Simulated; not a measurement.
Pa, 91 electrons, occupied as [Rn] 5f2 6d1 7s2. Calculated with a radial shooting solver on a logarithmic mesh with Libxc functionals: Dirac Kohn-Sham, PBEsol, spin-unpolarised, spherical densities, finite nucleus; open shells fill j = l - 1/2 first; Fermi nuclear charge, rms radius 5.6995 fm.

Normalised radial functions P(r) = r R(r) (large component), r in bohr:

r,5d5/2,5f5/2
0.0008901,0.0000,0.0000
0.001438,0.0000,0.0000
0.002325,0.0002,0.0000
0.003757,0.0006,0.0000
0.006071,0.0023,0.0000
0.00989,0.0084,0.0001
0.01598,0.0286,0.0006
0.02583,0.0872,0.0031
0.04174,0.2221,0.0140
0.06746,0.4165,0.0548
0.109,0.4165,0.1663
0.1762,-0.1446,0.3428
0.2847,-0.6712,0.3692
0.4601,0.1178,-0.0373
0.7436,1.1730,-0.6384
1.211,0.8160,-0.8272
1.958,0.1712,-0.5688
3.164,0.0089,-0.2557
5.113,0.0001,-0.0820
8.263,0.0000,-0.0156
13.35,0.0000,-0.0013

5d5/2: eigenvalue -89.255 eV, 2 radial nodes at r = 0.161, 0.441 bohr, <r> = 0.920 bohr, 90 % of the charge inside 1.34 bohr. 5f5/2: eigenvalue -2.413 eV, 1 radial node at r = 0.447 bohr, <r> = 1.60 bohr, 90 % of the charge inside 2.67 bohr.

The run behind this took 0.19 s on one thread (processor not recorded).
